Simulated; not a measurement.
Neutral radium inside a hard spherical wall (all orbitals vanish at R), configuration held at [Rn] 7s2 and not refilled when levels cross. Method: scalar-relativistic Kohn-Sham, PBE, spin-polarised, spherical densities, finite nucleus; Fermi nuclear charge, rms radius 5.7211 fm; computed with a radial shooting solver on a logarithmic mesh with Libxc functionals. Eigenvalues in eV for spin up, with the zero of energy where the potential of the charges vanishes at infinity; a dash marks a level that is unbound or too diffuse for the functional's potential to be trusted. A positive occupied level is held by the wall or, in an anion where self-interaction has pushed it up, behind a barrier. The pressure on the wall is -dE/dV.

R (bohr)  E (hartree)  kinetic (hartree)    e(5d)    e(6s)    e(6p)   e(7s)  e(6d, empty)  e(7p, empty)  pressure (GPa)
free      -24962.9489          28827.761  -69.224  -34.921  -16.590  -3.280        -1.316        -1.011               0
20        -24962.9489          28827.761  -69.223  -34.921  -16.589  -3.279        -1.316        -1.009        < 0.0001
15        -24962.9488          28827.762  -69.216  -34.914  -16.582  -3.274        -1.307        -0.973        0.000609
7         -24962.8717          28828.181  -67.467  -33.228  -14.990  -1.356         0.444         2.817            3.18
6         -24962.7622          28828.666  -66.212  -32.071  -13.929   0.659         1.890         6.258            11.1
4         -24961.4128          28834.345  -57.631  -24.965   -6.964  19.013        12.721        32.732             281
3         -24956.7525          28851.812  -41.831  -11.295    9.433  65.242        38.003        90.200            2500
2.5       -24948.7439          28879.534  -25.292    7.122   33.301  128.27        72.861        163.84            9460
2         -24925.3837          28956.829    8.102   56.630   96.713  275.72        156.92        329.57           46900
1.5       -24838.9356          29218.617   98.207   231.25   304.88  690.17        399.63        778.35          345000

Timing: 10 timed runs behind this took 0.36 to 0.44 s of wall time each (median 0.39 s), on one thread (processor not recorded).
